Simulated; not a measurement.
Reactions of `BC[SiH](F)Cl`.

Isolated molecules relaxed with PBE0-D4/def2-TZVP; ΔE leaves out vibrations. CCSD(T)/CBS adds triple-zeta CCSD(T) − MP2 to the extrapolated MP2 energy (def2 sets, frozen cores). This one scheme is used for every species. Functionals use def2-TZVPP. For Ge outer-core shells are correlated without core-valence functions, which leaves a few kJ/mol of doubt a bond. Scalar relativity is left out up to krypton. One conformer a species, not always the lowest. Close contacts that the SMILES don't draw, and that count in the energies: H···Al 1.92 Å in `B[S][Al]([F])[F]`.

```tsv
reaction	r2SCAN-D4 (kJ/mol)
`BC[SiH](F)Cl` + `S[SiH2]Cl` → `F[SiH](Cl)S[SiH2]Cl` + `BC`	-42
`BC[SiH](F)Cl` + CH₃OH → `BOC` + `C[SiH](F)Cl`	-138
`BC[SiH](F)Cl` + `[SiH3]Cl` → `BC[SiH2]Cl` + `F[SiH2]Cl`	8
`BC[SiH](F)Cl` + `N=C(O)Cl` → `BOC(=N)Cl` + `C[SiH](F)Cl`	-80
`BC[SiH](F)Cl` + `[OH][GeH3]` → `F[SiH](Cl)[O][GeH3]` + `BC`	-115
`BC[SiH](F)Cl` + CH₃OH → `BCOC` + `F[SiH2]Cl`	109
`BC[SiH](F)Cl` + `[SH][GeH3]` → `F[SiH](Cl)[S][GeH3]` + `BC`	-49
`BC[SiH](F)Cl` + `C[SiH2]B[SiH3]` → `B[SiH](C)B[SiH3]` + `C[SiH](F)Cl`	27
`BC[SiH](F)Cl` + `[F][Al]([F])[SH]` → `B[S][Al]([F])[F]` + `C[SiH](F)Cl`	-89
`BC[SiH](F)Cl` + SiH₄ → `F[SiH](Cl)C[SiH3]` + BH₃	26
```

(1) Give the CCSD(T)/CBS values in the same order. (An estimate is asked.)

Largest T1 diagnostic: 0.015, for `B[SiH](C)B[SiH3]`.

## Answers

(1) The program gave: -40, -136, 6, -87, -117, 111, -48, 31, -82, 20 kJ/mol.

Wall times of runs on species here (4 to 15 atoms): PBE0-D4/def2-TZVPP single point (24 runs), 0.4 to 6 s each on 2 to 4 threads, plus one NVIDIA H100 GPU for one of the runs; PBE0-D4/def2-TZVP vibrational analysis (20 runs), 3.5 s to 3.9 min each on 2 to 4 threads. They ran on various AMD EPYC, Arm Neoverse and Intel Xeon processors (where recorded). Some hosts and some GPUs were shared, so the times are rough. The program was a development build.
